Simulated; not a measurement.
Results at the PBE0-D4/def2-TZVP geometry: HOMO energy (PBE/def2-TZVPP) -5.66 eV; size of the dipole moment (ωB97M-V/def2-TZVPP) 2.44 D; LUMO energy (PBE/def2-TZVPP) -1.57 eV.

**Question.** Which molecule gave them?
A. `O=C1C=CC(=O)N1`
B. `Cc1cccc2ccccc12`
C. `O=Cc1ccco1`
D. `CC(C)(C)c1cccnc1`

**Answer.** D. The others give `O=Cc1ccco1`: -5.92, 3.47, -2.73; `Cc1cccc2ccccc12`: -5.35, 0.35, -1.95; `O=C1C=CC(=O)N1`: -6.41, 1.64, -3.70.

Wall-clock times of runs on species here: PBE0-D4/def2-TZVP vibrational analysis (2 runs), 2.9 to 4.2 min each. They ran on 4 threads of Arm Neoverse V1 or Arm Neoverse V2. Shared hosts; development build.
